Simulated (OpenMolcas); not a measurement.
## Predicting a hybrid from its neighbours: C2H7AlO

The species is C2H7AlO (11 atoms), meant as a singlet with charge 0. SMILES: `[CH3][Al]([CH3])[OH]`. The shape is that of a PBE0-D4/def2-TZVP optimisation.

The vertical ionisation energy (to the doublet cation) y, in eV, basis cc-pVDZ; a is the functional's share of exact exchange. Programs: OpenMolcas 26.06.

| functional | program | a | y (eV) |
| --- | --- | --- | --- |
| TPSS | OpenMolcas | 0 | 9.29 |
| PBE | OpenMolcas | 0 | 9.26 |
| B3LYP | OpenMolcas | 0.2 | 9.58 |
| PBE0 | OpenMolcas | 0.25 | ? |
| BHLYP | OpenMolcas | 0.5 | 9.78 |

Question: Fit y = c + s·a to the known rows and predict PBE0.

Answer: 
1. Means of the 4 rows: a = 0.1750, y = 9.477.
2. Σ(Δa)² = 0.1675, Σ(Δa·Δy) = 0.17175, so the slope is 0.17175/0.1675 = 1.0254.
3. Intercept: 9.477 − (1.0254) × 0.1750 = 9.298. The largest residual of the fit is 0.077.
4. PBE0: 9.298 + (1.0254) × 0.25 = 9.55 eV.

The run gave 9.62 eV, so the prediction is off by -0.07 eV, within the largest residual.

Cost: 10 timed runs behind this (inputs of 11 atoms) took 45 to 82 s of wall time each (median 60 s), on one thread of AMD EPYC 7R43 (Zen 3) or AMD EPYC 9R45 (Zen 5). Launch command of the longest: `pymolcas test.inp > test.log`. The hosts were shared with other jobs.
